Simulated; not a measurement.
Consider the germylene formation by 1,1-elimination: `N=[C](Cl)[GeH3]` → `[GeH2]` + `N=CCl`.

Gas-phase electronic energies from the program, PBE0-D4/def2-TZVP geometries. CCSD(T)/CBS is the MP2 limit (def2-TZVPP, def2-QZVPP) plus CCSD(T) − MP2 in def2-TZVPP, frozen cores. This one scheme is used for every species. For Ge outer-core shells are correlated without core-valence functions, which leaves a few kJ/mol of doubt a bond. Scalar relativity is left out up to krypton. Each species was taken in one conformer, which may not be the lowest.

`N=[C](Cl)[GeH3]`:

```xyz
8

N    -0.021   -1.674    0.939
C    -0.527   -0.613    0.513
Cl   -2.214   -0.297    0.888
Ge    0.296    0.829   -0.558
H     0.958   -1.750    0.663
H     0.221    2.136    0.237
H     1.755    0.413   -0.802
H    -0.468    0.956   -1.880
```

`[GeH2]`:

Cartesian coordinates in Å:
```
Ge 0.220 -0.361 -0.616
H -1.067 0.489 -0.215
H 0.847 -0.128 0.831
```

`N=CCl`:

Z-matrix (Å, degrees):
```
C
N 1 1.247
Cl 1 1.729 2 121.0
H 1 1.091 2 128.0 3 180.0
H 2 1.019 1 110.5 3 -180.0
```

```json
{"species": "`N=[C](Cl)[GeH3]`", "MP2/CBS(def2) energy (Eh)": "-2630.94476"}
{"species": "`[GeH2]`", "MP2/CBS(def2) energy (Eh)": "-2077.22296"}
{"species": "`N=CCl`", "MP2/CBS(def2) energy (Eh)": "-553.65492"}
```

Problem. Work out ΔE.

Solution. ΔE = (-2077.22296) + (-553.65492) − (-2630.94476) = 0.06688 Eh = +42.0 kcal/mol. CCSD(T)/CBS gives +37.9 kcal/mol.

Largest T1 diagnostic among the species: 0.013.

At CCSD(T), def2-SVP lies −2.4 kcal/mol from the extrapolated value and def2-TZVPP +0.8 kcal/mol. The D4 term adds +3.3 kcal/mol with B3LYP and +1.7 kcal/mol with PBE0; it sums over pairs of atoms, weighted by their polarisabilities, and B3LYP, whose exchange is more repulsive, gets the larger term.

B3LYP here is the variant with VWN-RPA as its local correlation; programs differ in this.

Wall times of runs on species here (3 to 8 atoms): CCSD(T)/def2-SVP single point (3 runs), 0.55 to 2.5 s each on 2 to 4 threads; PBE0-D4/def2-TZVPP single point (3 runs), 0.55 to 1.6 s each on 2 to 4 threads; CCSD(T)/def2-QZVPP single point, 6.5 s on 2 threads; PBE0-D4/def2-TZVP relaxation (3 runs), 2.7 to 20 s each on 2 to 4 threads; MP2/def2-QZVPP single point, 12 s on 4 threads; PBE0-D4/def2-TZVP vibrational analysis (3 runs), 3 to 66 s each on 2 to 4 threads. They ran on Arm Neoverse V1 or Intel Xeon Platinum 8488C (where recorded). Some hosts were shared with other jobs. The program was a development build.
